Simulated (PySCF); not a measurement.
C₃H₁₁FSi₂.
Cartesian coordinates in Å at the GFN2-xTB level; atoms count from 1:
```
atom  x, y, z in Å
F1     0.5891   -2.0720   -0.4209
C2    -0.4666   -1.4786    0.2417
C3    -0.5327    0.0049   -0.0585
Si4   -2.2021    0.7264    0.5243
C5     0.6400    0.7596    0.5735
Si6    2.3758    0.1809    0.0222
H7    -1.3649   -2.0064   -0.0950
H8    -0.3058   -1.6682    1.3075
H9    -0.4582    0.1111   -1.1466
H10   -2.2394    2.1443    0.1704
H11   -3.3012    0.0092   -0.1243
H12   -2.3030    0.5695    1.9765
H13    0.5629    0.6940    1.6618
H14    0.5357    1.8183    0.3258
H15    3.3060    1.2648    0.3634
H16    2.7813   -1.0230    0.7424
H17    2.3761   -0.0228   -1.4246
```

The closed-shell ground state was solved at several levels (PySCF, density fitting, gas phase, non-relativistic).

```json
{"level": "PBE0/def2-SVPD", "basis functions": "219", "total energy (Eh)": "-798.9266", "HOMO (eV)": "-8.04", "LUMO (eV)": "0.20", "gap (eV)": "8.24", "dipole (D)": "1.81"}
{"level": "PBE0/pcSseg-1", "basis functions": "171", "total energy (Eh)": "-799.2101", "HOMO (eV)": "-8.07", "LUMO (eV)": "0.49", "gap (eV)": "8.56", "dipole (D)": "1.83"}
```

Task: Estimate the row for B3LYP/def2-SVPD, a basis of 219 functions; the other rows only guide the guess.

Result: Total energy -799.4628 Eh, HOMO -7.84 eV, LUMO -0.04 eV, gap 7.80 eV, dipole 1.82 D.

Task: Over all these levels, which gives the widest orbital gap and which the narrowest?

Result: PBE0/pcSseg-1 (global hybrid, 25 % exact exchange) has the widest, 8.56 eV, and B3LYP/def2-SVPD (global hybrid, 20 % exact exchange) the narrowest, 7.80 eV. Functional and basis both differ between the two, so the spread mixes both effects.

Task: How far do the dipole and the HOMO energy spread over the levels?

Result: The dipole runs from 1.81 to 1.83 D (mean 1.82 D) and the HOMO from -8.07 to -7.84 eV.

One conformer stands for the species.

Wall times with 17 atoms in the input: PBE0/pcSseg-1 NMR shielding, 22 s on one thread of Intel Xeon 6975P-C; TDDFT PBE0/def2-SVPD, 33 s on one thread of Intel Xeon 6975P-C; TDDFT B3LYP/def2-SVPD, 70 s on one thread of Intel Xeon at 2.7 GHz. This isn't a like-for-like benchmark. The hosts were shared with other jobs.
